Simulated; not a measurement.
Values are calculated unless marked as measured or tabulated.
Task: Spin polarisation of the 3p3 shell in the sulfur ion S+. Start: [Ne] 3s2 3p(up 1.5, down 1.5); electrons of 3p are moved from spin down to spin up, other shells keep equal spins. Code: a radial shooting solver on a logarithmic mesh with Libxc functionals. Model: scalar-relativistic Kohn-Sham, r2SCAN, spin-polarised, spherical densities, finite nucleus; meta-GGA in the generalised Kohn-Sham scheme; Fermi nuclear charge, rms radius of each element as measured or else 0.836 A^(1/3) + 0.57 fm. Estimate the energy gained and the exchange splitting at a moment of 3 Bohr magnetons.

Result: At moment 3 the spin-polarisation energy is -3.142 eV and the 3p exchange splitting 4.322 eV, that is 1.441 eV per Bohr magneton; E = -I m^2/4 would give I = 1.397 eV.

Of two timed runs behind this, the shorter took 0.16 s of wall time and the longer 0.17 s, on one thread (processor not recorded).
